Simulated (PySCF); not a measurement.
## What settings do to a single point of Au2O(CH3)4

The sound run of Au2O(CH3)4 (singlet) uses PySCF 2.14.0, RKS r2SCAN, Au def2-SVP with ECP60, O def2-SVP, C def2-SVP, H def2-SVP; non-relativistic Hamiltonian with scalar-relativistic core potentials where named; density fitting; no spin-orbit coupling, grid (50, 194), threshold 1e-8 Eh and 55 cycles, at the relaxed geometry:

```xyz
19

Au    0.0000    0.0000    1.2597
Au    0.0000    0.0000   -2.5990
O     0.0000    0.0000   -0.6796
C     0.0000    1.3939    2.7662
H     0.0000    2.3619    2.2420
H    -0.9056    1.2813    3.3777
H     0.9056    1.2813    3.3777
C     0.0000   -1.3939    2.7662
H     0.0000   -2.3619    2.2420
H     0.9056   -1.2813    3.3777
H    -0.9056   -1.2813    3.3777
C     0.0000    2.1099   -2.6708
H     0.0000    2.4301   -3.7310
H    -0.8960    2.5177   -2.1763
H     0.8960    2.5177   -2.1763
C     0.0000   -2.1099   -2.6708
H     0.0000   -2.4301   -3.7310
H     0.8960   -2.5177   -2.1763
H    -0.8960   -2.5177   -2.1763
```

There Au1 has a Mulliken charge of 0.41 e and the dipole about the centre of mass is 3.02 D. Each run below changes one thing and starts from free metal ions and neutral atoms unless it says otherwise; with 55 cycles, smearing, a level shift and second-order steps follow where DIIS fails, and their cycles count. Energy shifts count from the sound run.

```csv
change,outcome,cycles,energy shift (eV),largest force component (eV/Å),charge on Au1 (e),dipole about the centre of mass (D)
start from a density of up to 30 smeared cycles (not counted),converged,10,0.0000,0.01,0.41,3.01
all coordinates × 1.12,converged,85,4.92,2.88,0.35,3.70
cycle limit 5,not converged,5,–,–,–,–
"grid (10, 14)",converged,14,13.19,7.21,0.36,3.52
```

**Question.** How does the run with this change end: threshold 1e-05?

**Answer.** outcome converged, cycles 9, energy shift (eV) 0.0002, largest force component (eV/Å) 0.02, charge on Au1 (e) 0.41, dipole about the centre of mass (D) 3.08.

Unsound on purpose, so not properties of the compound: grid (10, 14).

Forces carry noise of the integration grid, about 0.01 to 0.03 eV/Å.

No frequency check is given that shows the relaxed geometry to be a minimum. The gap of the closed shell is small, and it wasn't tested for a lower spin-broken solution at this geometry.

Time and hardware: 7 timed runs behind this (inputs of 19 atoms; 1 unconverged or failed) lasted 6.9 s to 6.2 min of wall time each (median 21 s), on 4 threads of Arm Neoverse V1. The hosts were shared with other jobs, which can slow a run.
